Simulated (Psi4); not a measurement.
The Psi4 input:
```
memory 2 GB

molecule mol {
-1 1
  O     1.437599   -0.318940    1.171135
  S     0.923575   -0.035914   -0.150496
  O     1.201674    1.288408   -0.660270
  O     1.035101   -1.112348   -1.109604
  C    -0.928928    0.036122    0.151369
  F    -1.262751    0.991986    1.033294
  F    -1.409248   -1.119420    0.638116
  F    -1.616738    0.294203   -0.972561
}

set basis sto-3g
set reference rhf
set freeze_core true
set mp2_type conv
set scf_type pk
set puream true
set d_convergence 1e-8

energy('ccsd(t)')
print_variables()
```

Question: What does this run give for the coupled-cluster correlation energy (without the perturbative part), MP2 correlation energy, number of basis functions, nuclear repulsion energy, total energy?

Answer: 
```
Quantity                                                                   Value
------------------------------------------------------------------  ------------
coupled-cluster correlation energy (without the perturbative part)    -0.2648 Eh
MP2 correlation energy                                                -0.2242 Eh
number of basis functions                                                     44
nuclear repulsion energy                                             553.2121 Eh
total energy                                                        -945.9339 Eh
```

The anion is triflate. STO-3G is a minimal basis without polarisation or diffuse functions, so these energies are far from the basis-set limit.
